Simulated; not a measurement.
The numbers below are computed, except where a source is named.
Minus the highest occupied eigenvalue as an estimate of the ionisation energy, U40+ to U59+. The LB94 potential has the -1/r tail that LDA and GGA lack but no energy functional. Level of theory: scalar-relativistic Kohn-Sham, LB94 model potential, spin-polarised, spherical densities, finite nucleus; open shells are filled with parallel spins first (spin-orbit coupling, left out, can overturn this in heavy ions); Fermi nuclear charge, rms radius 5.8571 fm (a radial shooting solver on a logarithmic mesh with Libxc functionals).

species      configuration     HOMO  -e(HOMO) (eV)  <r> (bohr)  IE, NIST (eV)    kind
U40+         [Kr] 4d10 4f6    4f up         1836.0       0.312           1830  theory
U41+         [Kr] 4d10 4f5    4f up         1907.5       0.309           1910  theory
U42+         [Kr] 4d10 4f4    4f up         1980.1       0.306           1990  theory
U43+         [Kr] 4d10 4f3    4f up         2053.6       0.303           2070  theory
U44+         [Kr] 4d10 4f2    4f up         2128.0       0.300           2140  theory
U45+         [Kr] 4d10 4f1    4f up         2203.4       0.297           2220  theory
U46+             [Kr] 4d10       4d         2599.1       0.319           2578  theory
U47+              [Kr] 4d9  4d down         2670.3       0.317           2646  theory
U48+              [Kr] 4d8  4d down         2742.1       0.316           2718  theory
U49+              [Kr] 4d7  4d down         2814.5       0.314           2794  theory
U50+              [Kr] 4d6  4d down         2887.4       0.312           2867  theory
U51+              [Kr] 4d5    4d up         2971.2       0.310           2938  theory
U52+              [Kr] 4d4    4d up         3045.6       0.308           3073  theory
U53+              [Kr] 4d3    4d up         3120.6       0.307           3147  theory
U54+              [Kr] 4d2    4d up         3196.1       0.305           3228  theory
U55+              [Kr] 4d1    4d up         3272.2       0.303           3301  theory
U56+                  [Kr]       4p         3689.7       0.305           3602  theory
U57+     [Ar] 3d10 4s2 4p5  4p down         3766.1       0.303           3675  theory
U58+     [Ar] 3d10 4s2 4p4  4p down         3843.1       0.302           3753  theory
U59+     [Ar] 3d10 4s2 4p3    4p up         3927.1       0.301           3827  theory

Reference values: NIST Atomic Spectra Database (exp. = measured, semi-emp. = semi-empirical, theory = theoretical value adopted there). Open shells are spherical and high-spin; term and fine-structure splittings are not resolved. Spin-orbit splitting is averaged out at the scalar-relativistic level.

Cost: 20 timed runs behind this took 0.17 to 0.22 s of wall time each (median 0.19 s), on one thread (processor not recorded).
